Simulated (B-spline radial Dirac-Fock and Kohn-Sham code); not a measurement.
How the binding energies of Es add up

System: atomic einsteinium, [Rn] 5f11 6d1 7s1 (an excited configuration); nuclear rms radius 5.8505 fm (A = 252).

Input file task.json (cfg lists n, l and occupation; rrms is the nuclear radius in fm):

```json
{"items": [{
  "Z": 99,
  "q": 0,
  "cfg": [[1, 0, 2], [2, 0, 2], [2, 1, 6], [3, 0, 2], [3, 1, 6], [3, 2, 10], [4, 0, 2], [4, 1, 6], [4, 2, 10], [4, 3, 14], [5, 0, 2], [5, 1, 6], [5, 2, 10], [5, 3, 11], [6, 0, 2], [6, 1, 6], [6, 2, 1], [7, 0, 1]],
  "A": 252,
  "rrms": 5.8505,
  "do": ["binding"]
}]}
```

Launch: `python xray_run.py task.json out`

These are calculated numbers from an atomic code on a B-spline grid; the model is multi-electron Dirac-Fock with separately optimised hole states, Breit and Lamb-shift corrections added in first order. Correlation and solid-state effects are left out. Energies are counted from the vacuum level. Subshells whose hole state is unreliable or did not converge are left out.

All terms are in eV, carry their sign (relaxation lowers the binding energy) and add up to the binding energy; ⟨r⟩ is the mean radius of the orbital in the initial state.

```csv
subshell,−ε (Koopmans),relaxation,Breit,QED,binding energy,⟨r⟩ (bohr)
1s,139468.4,-116.41,-622.24,-333.72,138396.0,0.012
2s,27005.5,-71.54,-80.39,-58.04,26795.5,0.050
2p1/2,26085.8,-77.94,-133.29,-6.80,25867.7,0.040
2p3/2,20531.1,-70.24,-66.64,-8.09,20386.2,0.052
3s,7065.1,-43.08,-16.45,-13.61,6992.0,0.131
3p1/2,6644.6,-44.90,-27.60,-2.03,6570.0,0.123
3p3/2,5328.5,-40.61,-12.89,-2.26,5272.7,0.143
3d3/2,4678.1,-44.63,-11.87,0.87,4622.4,0.123
3d5/2,4425.0,-43.29,-7.88,0.26,4374.1,0.129
4s,1922.8,-23.05,-3.97,-3.72,1892.0,0.284
4p1/2,1727.4,-23.31,-6.77,-0.48,1696.9,0.281
4p3/2,1367.7,-21.03,-2.70,-0.56,1343.4,0.318
4d3/2,1059.9,-21.48,-2.13,0.25,1036.6,0.312
4d5/2,995.3,-20.83,-1.14,0.10,973.4,0.323
5s,456.0,-11.81,-0.95,-0.98,442.3,0.583
5p1/2,374.0,-11.43,-1.58,-0.10,360.8,0.602
5p3/2,282.5,-9.99,-0.52,-0.12,271.9,0.679
5d3/2,160.0,-9.01,-0.30,0.07,150.8,0.747
5d5/2,146.0,-8.56,-0.09,0.04,137.4,0.775
5f,11.72,-5.57,0.10,0.03,6.29,1.157
6p1/2,42.90,-3.65,-0.25,-0.01,38.99,1.441
6p3/2,27.62,-2.77,-0.06,-0.01,24.79,1.722
6d,2.61,-0.19,0.00,0.01,2.42,4.611
7s,5.94,-0.51,-0.01,-0.01,5.41,4.138
```

For the deepest level, K (1s), the Breit terms make up -0.450 % of the binding energy, QED -0.241 % and orbital relaxation -0.084 %.

Spin-orbit splittings: 2p 5481.6 eV, 3p 1297.4 eV, 3d 248.4 eV, 4p 353.5 eV, 4d 63.13 eV, 5p 88.97 eV, 5d 13.40 eV.
